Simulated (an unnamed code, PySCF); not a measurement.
C4H8BF. Atoms are numbered in the order given.

```xyz
14

C     -2.1094    -1.2234     0.0504
B     -0.8453    -0.2835     0.1074
C     -0.9597     1.1408     0.7749
C      0.4938    -0.7857    -0.5193
C      1.6706    -0.1457    -0.5418
F      1.8643     1.0636    -0.0095
H     -2.7954    -0.8009    -0.7117
H     -1.9119    -2.2698    -0.2300
H     -2.6825    -1.2021     0.9936
H     -0.3449     1.1507     1.6953
H     -1.9880     1.4167     1.0557
H     -0.5305     1.9353     0.1424
H      0.5318    -1.7721    -0.9971
H      2.5979    -0.5286    -0.9848
```
Charge 0, spin multiplicity 1.

Geometry optimised at B3LYP-D3(BJ)/def2-SVP. The structure was generated by enumeration; whether it is a known compound was not checked. Other conformers were not sampled.

Vertical ionisation energy (IE) and electron affinity (EA) in eV. Rows of orbital energies are one-electron estimates. Where ΔSCF, EOM or ADC give a negative EA the extra electron is unbound and the value depends on the basis.

```
level                                                                             IE          EA
------------------------------------------------------------------------  ----------  ----------
−ε(HOMO), −ε(LUMO), M06-2X/def2-TZVP (PySCF)                                    9.11        0.53
−ε(HOMO), −ε(LUMO), PBE/def2-TZVP (PySCF)                                       6.69        2.34
ΔSCF, CAM-B3LYP/def2-SVPD (unnamed code), final states of multiplicity 2 and 2  (withheld)  (withheld)
ΔSCF, PBE/def2-SVPD (unnamed code), final states of multiplicity 2 and 2              9.81       -0.28
```

Problem. What belongs in the gaps? (Estimate from the structure and the level; the computed values follow.)

Solution. 
- ΔSCF, CAM-B3LYP/def2-SVPD (unnamed code), final states of multiplicity 2 and 2, IE: 10.23
- ΔSCF, CAM-B3LYP/def2-SVPD (unnamed code), final states of multiplicity 2 and 2, EA: -0.34

Problem. What vertical singlet–triplet gap does ΔSCF give with CAM-B3LYP/def2-SVPD (unnamed code) and with PBE/def2-SVPD (unnamed code)? (Estimate from the structure and the level; the computed values follow.)

Solution. 3.75 and 3.75 eV (triplet above singlet where positive).
